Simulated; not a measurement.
Program: an electronic-structure code. Geometries: PBE0-D4/def2-TZVP. ΔE: electronic, gas phase. CBS: MP2 limit from def2 TZ/QZ plus the TZ coupled-cluster correction, frozen cores. Functionals use def2-TZVPP.

Reaction (isomerisation): `BB1CC1` → `B/C=C/B`

`BB1CC1`:

```xyz
10

B    -1.172   -1.149    1.003
B    -0.199   -0.195    0.170
C     1.122    0.614    0.024
C     0.143    0.627   -1.106
H    -1.099   -2.344    0.926
H    -2.012   -0.707    1.736
H     1.230    1.506    0.633
H     2.043    0.049   -0.086
H     0.378    0.071   -2.009
H    -0.434    1.528   -1.289
```

`B/C=C/B`:

Cartesian coordinates in Å:
```
B -1.596 -0.052 -1.163
C -0.156 -0.222 -0.632
C 0.140 -0.023 0.673
B 1.601 0.122 1.152
H -2.511 -0.147 -0.397
H -1.813 0.199 -2.313
H 0.681 -0.393 -1.310
H -0.698 0.145 1.351
H 1.873 0.705 2.160
H 2.479 -0.335 0.479
```

```
  species  revPBE-D4 energy (Eh)
 `BB1CC1`             -129.46795
`B/C=C/B`             -129.47098
```

Problem. Work out ΔE.

Solution. ΔE = (-129.47098) − (-129.46795) = -0.00303 Eh = -8.0 kJ/mol. CCSD(T)/CBS gives -36.4 kJ/mol.

Largest T1 diagnostic among the species: 0.014.

At CCSD(T), def2-SVP lies −5.0 kJ/mol from the extrapolated value and def2-TZVPP −2.9 kJ/mol. From r2SCAN to r2SCAN0 (25 % exact exchange), in def2-TZVPP and without D4, ΔE moves by −4.1 kJ/mol. Leaving LDA and LC-ωPBE aside and taking each functional with its dispersion term where it has one, the values, not all of them listed here, spread over 41.4 kJ/mol, from BHLYP-D4 to PBE-D4. LDA lies +22.9 kJ/mol from PBE without D4.

Wall-clock times of runs on species here (10 atoms): revPBE-D4/def2-TZVPP single point (2 runs), 1.9 to 2 s each; LC-wPBE/def2-TZVPP single point (2 runs), 2.4 to 2.5 s each; CCSD(T)/def2-SVP single point (2 runs), 2.5 to 2.8 s each; PBE0-D4/def2-TZVP vibrational analysis (2 runs), 1.7 to 2 min each. They ran on 2 threads of AMD EPYC 7B13 or Arm Neoverse V1. The hosts were shared, and the program was a development build.
